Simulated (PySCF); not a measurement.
Geometry (Å), atoms numbered from 1 in this order:
```xyz
23

C     2.606    1.210   -0.338
C     2.399    0.096    0.378
C     1.103   -0.455    0.791
C     1.089   -1.530    1.599
C    -0.154    0.207    0.288
C    -0.453   -0.049   -1.202
C    -1.938    0.321   -1.387
C    -2.520    0.450    0.038
C    -1.473   -0.186    0.949
H     3.619    1.541   -0.577
H     1.786    1.832   -0.705
H     3.272   -0.473    0.718
H     0.163   -1.977    1.964
H     2.025   -1.994    1.925
H    -0.033    1.298    0.427
H     0.218    0.504   -1.875
H    -0.290   -1.120   -1.407
H    -2.055    1.260   -1.948
H    -2.464   -0.452   -1.968
H    -3.512   -0.014    0.140
H    -2.641    1.513    0.303
H    -1.544    0.138    1.999
H    -1.582   -1.284    0.934
```

Geometry: PBE0-D3(BJ)/def2-SVP; GIAO absolute shieldings from PySCF, gas phase, non-relativistic, averaged over equivalent atoms.

At PBE0/pcSseg-1 (223 basis functions, 50 s wall time on 1 thread of an Arm Neoverse V1, shared host):
```tsv
atoms	σ (ppm)
C3	27.1
C2	35.7
C4	63.0
C1	64.2
C5	141.6
C6/C9	150.5
C7/C8	158.9
H12	24.74
H11	25.76
H10	25.88
H13	25.94
H14	26.06
H15	28.94
H16/H22	29.46
H19/H20	29.57
H18/H21	29.66
H17/H23	30.11
```

Question: What do these become at wB97X-D/pcSseg-1?

Answer: 
| atoms | σ at wB97X-D/pcSseg-1 | change |
| --- | --- | --- |
| C3 | 26.7 | -0.4 |
| C2 | 35.3 | -0.4 |
| C4 | 62.5 | -0.5 |
| C1 | 63.4 | -0.8 |
| C5 | 142.2 | +0.6 |
| C6/C9 | 150.8 | +0.3 |
| C7/C8 | 159.3 | +0.4 |
| H12 | 24.87 | +0.13 |
| H11 | 25.85 | +0.09 |
| H10 | 25.98 | +0.10 |
| H13 | 26.06 | +0.12 |
| H14 | 26.18 | +0.12 |
| H15 | 29.15 | +0.21 |
| H16/H22 | 29.61 | +0.15 |
| H19/H20 | 29.71 | +0.14 |
| H18/H21 | 29.81 | +0.15 |
| H17/H23 | 30.24 | +0.13 |

The largest change is at C1 (terminal =CH2 carbon). Cost: 223 basis functions, 54 s wall time on 1 thread of an Arm Neoverse V1, shared host. The order of the carbon signals is the same at both levels.
